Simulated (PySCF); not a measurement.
## Computed structure and properties of [Y(CO3)]+

System: [Y(CO3)]+ (singlet); start: template (C2v). Method: PySCF 2.14.0, RKS PBE0, Y def2-SVP with ECP28, O def2-SVP, C def2-SVP; non-relativistic Hamiltonian with scalar-relativistic core potentials where named; density fitting; no spin-orbit coupling.

Input of the relaxation:

```python
mol = gto.M(atom='''
Y      0.00000     0.00000    -1.12152
O      1.10000    -0.00000     1.01158
O     -1.10000     0.00000     1.01158
C      0.00000     0.00000     1.69158
O      0.00000     0.00000     2.94158''',
    basis={'Y': 'def2-SVP', 'O': 'def2-SVP', 'C': 'def2-SVP'},
    ecp={'Y': 'def2-SVP'},
    charge=1, spin=0)
mf = dft.RKS(mol, xc='PBE0')
mf.grids.atom_grid = (50, 194)
mf = mf.density_fit()  # fitting sets: Y def2-universal-JKFIT, O def2-universal-JKFIT, C def2-universal-JKFIT
mf.conv_tol = 1e-08; mf.max_cycle = 55
mf.kernel(dm0)  # dm0: converged density of the start geometry
# quasi-Newton relaxation in Cartesian coordinates to a largest gradient under 0.00045 Eh/bohr, steps kept in the point group
```

Run from Python with OMP_NUM_THREADS=2; the lines above give its settings. Where DIIS fails, smearing, a level shift and second-order steps follow.
It took 14 s on 2 threads of Arm Neoverse V2, on a shared host, from the converged density of the start.

Course of the relaxation:

| step | energy above end (eV) | largest force component within the symmetry (eV/Å) |
| --- | --- | --- |
| 0 | 2.5444 | 6.490 |
| 1 | 1.1634 | 6.179 |
| 2 | 0.3661 | 4.700 |
| 3 | 0.0728 | 1.996 |
| 4 | 0.0086 | 0.805 |
| 5 | 0.0009 | 0.218 |
| 6 | 0.0000 | 0.077 |
| 7 | 0.0000 | 0.006 |

Relaxed geometry (C2v):

```xyz
5

Y     0.0000    0.0000   -0.7843
O     1.1003    0.0000    0.8697
O    -1.1003    0.0000    0.8697
C     0.0000    0.0000    1.7031
O     0.0000    0.0000    2.8765
```

| contact | Å |
| --- | --- |
| Y1–O2 (CO3) | 1.987 |

On the finer grid (75, 302):

The HOMO is -12.59 eV and the LUMO is -8.23 eV. The dipole about the centre of mass is 12.03 D, the set of Mulliken populations of Y1 outside the core potential is s 2.15, p 6.14, d 1.18, f 0.13 and the D3(BJ) dispersion energy (not in the energies) is -0.082 eV.

```tsv
atom	Mulliken (e)	Löwdin (e)	spin (e)
Y1	1.40	1.09	0.00
O2	-0.38	-0.10	0.00
O3	-0.38	-0.10	0.00
C4	0.48	0.15	0.00
O5	-0.11	-0.04	0.00
```

On the grid (50, 194), as all that follows. Harmonic modes: a minimum; lowest 142 cm⁻¹ (negative: unstable), highest 2017 cm⁻¹, zero-point energy 0.449 eV.

Rigid scan of CO3 along the line from its metal:

```
distance to the donors' midpoint (Å)  energy (eV)
                                1.35        2.239
                                1.45        0.895
                                1.55        0.201
                                1.65        0.000
                                1.75        0.162
                                1.85        0.578
                                1.95        1.164
                                2.10        2.224
```

One start shape was tried, so this needn't be the lowest isomer.
